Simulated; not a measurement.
Task: Cn, 112 electrons, occupied as [Rn] 5f14 6d10 7s2 (a chosen configuration; the ground configuration is not known). Calculated with a radial shooting solver on a logarithmic mesh with Libxc functionals: scalar-relativistic Kohn-Sham, BLYP, spin-polarised, spherical densities, point nucleus. Some entries of the table are withheld. Estimate them.

orbital  occ.  eigenvalue (Ry)  <1/r> (bohr^-1)  <r^2> (bohr^2)
1s          2        -14245.01            192.6       0.0001383
2s          2        -2901.007            45.24        0.002015
2p          6              (1)            31.38        0.002131
3s          2        -776.3612            16.00         0.01317
3p          6        -579.0647            12.28         0.01601
3d         10        -463.2345            11.04         0.01369
4s          2        -221.2424            6.961         0.05892
4p          6        -157.6237            5.580             (2)
4d         10        -113.5641            4.989         0.08143
4f         14        -72.64840            4.628         0.07364
5s          2        -57.06303            3.287          0.2274
5p          6        -35.96281              (3)          0.3088
5d         10        -19.94161            2.268          0.3970
6s          2        -10.09483            1.489          0.9473
5f         14         -5.30255            1.828          0.5860
6p          6         -4.47619            1.129           1.525
7s          2         -0.68724           0.5205             (4)
6d         10         -0.57841           0.7427           3.647

Result: 
(1) 2p eigenvalue (Ry): -2159.513
(2) 4p <r^2> (bohr^2): 0.07545
(3) 5p <1/r> (bohr^-1): 2.658
(4) 7s <r^2> (bohr^2): 6.859

Run time: the calculation behind this took 0.41 s (wall time) on one thread (processor not recorded).
